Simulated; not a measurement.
Species: the aluminium ion Al3+. Configuration: 1s1.75 2s2 2p6 3p0.25 (fractional occupations, a model configuration). Method: non-relativistic Kohn-Sham, r2SCAN, spin-polarised, spherical densities, point nucleus; open shells are filled with parallel spins first; meta-GGA in the generalised Kohn-Sham scheme; computed with a radial shooting solver on a logarithmic mesh with Libxc functionals.

Radial electron density D(r) = 4 pi r^2 rho(r):

r (bohr),D(r) (e/bohr),spin D(r)
0.008923,0.9924,0.134
0.01014,1.242,0.167
0.01143,1.527,0.206
0.01289,1.869,0.252
0.01454,2.276,0.307
0.01639,2.758,0.371
0.01848,3.321,0.447
0.02083,3.972,0.535
0.02349,4.714,0.635
0.02649,5.546,0.746
0.02986,6.462,0.869
0.03367,7.446,1.00
0.03796,8.475,1.14
0.0428,9.514,1.28
0.04826,10.52,1.41
0.05441,11.43,1.53
0.06135,12.18,1.63
0.06973,12.75,1.70
0.07862,12.98,1.72
0.08864,12.91,1.69
0.09995,12.51,1.61
0.1127,11.83,1.49
0.1271,10.96,1.32
0.1433,10.02,1.12
0.1615,9.171,0.911
0.1821,8.586,0.706
0.2053,8.396,0.522
0.2315,8.668,0.371
0.261,9.376,0.255
0.2943,10.39,0.172
0.3318,11.51,0.116
0.3741,12.44,0.0789
0.4218,12.95,0.0525
0.4794,12.82,0.0298
0.5406,12.01,0.0111
0.6095,10.60,-0.00479
0.6872,8.775,-0.0158
0.7748,6.781,-0.0198
0.8736,4.865,-0.0151
0.985,3.224,-0.00159
1.111,1.968,0.0198
1.252,1.112,0.0469
1.412,0.5974,0.0765
1.592,0.3291,0.104
1.795,0.2078,0.122
2.024,0.1569,0.129
2.282,0.1297,0.122
2.572,0.1047,0.103
2.9,0.07718,0.0769
3.297,0.04849,0.0484
3.717,0.02693,0.0269
4.191,0.01267,0.0127
4.725,0.004963,0.00496
5.327,0.001587,0.00159
6.007,0.0004050,0.000405

D(r) has 2 maxima, at r = 0.0812, 0.439 bohr, and minima at 0.204 bohr, inside which lie 1.91 electrons.

Cost: the calculation behind this took 0.08 s on one thread (processor not recorded).
